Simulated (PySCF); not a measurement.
Computed properties of In(F)(Cl)2(OH2) (Cl2FH2InO), SMILES O.[F][In]([Cl])[Cl] (of its parts, which are bonded in the computed structure), neutral, multiplicity 1

In(F)(Cl)2(OH2) (Cl2FH2InO), SMILES O.[Cl][In]([Cl])[F] (of its parts, which are bonded in the computed structure), neutral, multiplicity 1. Coordinates come from a PBE0-D3(BJ)/def2-SVP optimisation. The structure was generated by enumeration; whether it is a known compound was not checked. The def2 effective core potentials stand for the cores of In; spin–orbit coupling is left out. Other conformers were not sampled. All values are computed for the isolated molecule unless a solvent is named; none is compared with measurement here.

**Structure.** All 15 harmonic modes at PBE0-D3(BJ)/def2-SVP (PySCF) are real, so it is a minimum.

**Vibrations.** The strongest infrared lines (harmonic, unscaled, degenerate partners summed) lie at 554 cm⁻¹ (230 km/mol, H 83 %, O 13 %), 3879 cm⁻¹ (146 km/mol, H 94 %), 751 cm⁻¹ (145 km/mol, H 88 %, O 8 %). The softest mode is at 73 cm⁻¹ and the zero-point energy is 18.5 kcal/mol.

**Electronic structure.** PBE0/def2-TZVP (PySCF) places the frontier levels at -9.16 and -2.38 eV, a gap of 6.78 eV, and gives a dipole moment of 3.30 D and a mean polarisability of 62.5 bohr³. PBE/def2-TZVP (PySCF) at the same geometry gives -7.72 and -3.29 eV, so its gap is 2.35 eV narrower. An orbital gap is neither the optical nor the fundamental gap.

**Excitations.** TDA-PBE0/def2-SVPD (PySCF) has S1 at 5.33 eV (232 nm, f = 0.016, weak); the most intense of the 10 singlets computed lies at 6.60 eV (f = 0.14). T1 (TDA) is at 4.92 eV, 0.41 eV under S1. TDA-PBE/def2-SVPD (PySCF) puts S1 at 4.55 eV. No vertical singlet excitation falls in the visible range (under 3.1 eV).
